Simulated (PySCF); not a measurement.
States of one metal complex from SC-NEVPT2 in the d shell, PySCF, above the ground state:

```
2S+1  degeneracy  energy / cm⁻¹  f (electric dipole)
   2           1              0                    –
   2           2          20242              2.7e-06
   2           1          27659                    0
   2           1          44317                    0
```

Q: Which of these complexes, all computed at model or optimised geometries, gave the data?
A. [MnO4]2- (d1, tetrahedral)
B. [CuCl5]3- (d9, square pyramidal)
C. [CuBr4]2- (d9, distorted tetrahedral)
D. [VO(CN)5]3- (d1, octahedral)

A: D. [VO(CN)5]3- (d1, octahedral) has 2B2 (from 2T2g), then 2E (from 2T2g) at 20242, 2B1 (from 2Eg) at 27659 cm⁻¹ (NEVPT2). The others: [MnO4]2- (d1, tetrahedral) has 2E, then 2T2 at 17273 cm⁻¹ (NEVPT2); [CuCl5]3- (d9, square pyramidal) has 2A1, then 2A1 at 7671, 2A2 at 8193 cm⁻¹ (NEVPT2); [CuBr4]2- (d9, distorted tetrahedral) has 2B2, then 2E at 5875, 2B1 at 6650 cm⁻¹ (NEVPT2).

The d shell alone is too small an active space for [VO(CN)5]3- (an active orbital has only 0.63 squared overlap with the free ion's shell): its levels, fitted parameters, g values and moments show what this model gives and aren't sound predictions.

The d shell alone is too small an active space for [MnO4]2- (an active orbital has only 0.52 squared overlap with the free ion's shell): its levels, fitted parameters, g values and moments show what this model gives and aren't sound predictions.

The d shell alone is too small an active space for [CuBr4]2- (Cu(II) with such soft donors has much ligand-hole, Cu(I)-like character): its levels, fitted parameters, g values and moments show what this model gives and aren't sound predictions.

On [VO(CN)5]3-: Charge-transfer states lie outside this active space and may come lower than some of these levels. NEVPT2 lifts 2E (from 2T2g) from 14567 to 20242 cm⁻¹; on the d shell alone it tends to overshoot states that fill the eg-type orbitals. NEVPT2 on the d shell alone tends to put d–d bands too high for such charged or covalently bound ions.

Run times: 4 timed runs behind this (inputs of 5 to 12 atoms) took 4.2 to 82 s of wall time each, on one thread of various Arm Neoverse and Intel Xeon processors. The hosts were shared, so the times are rough.
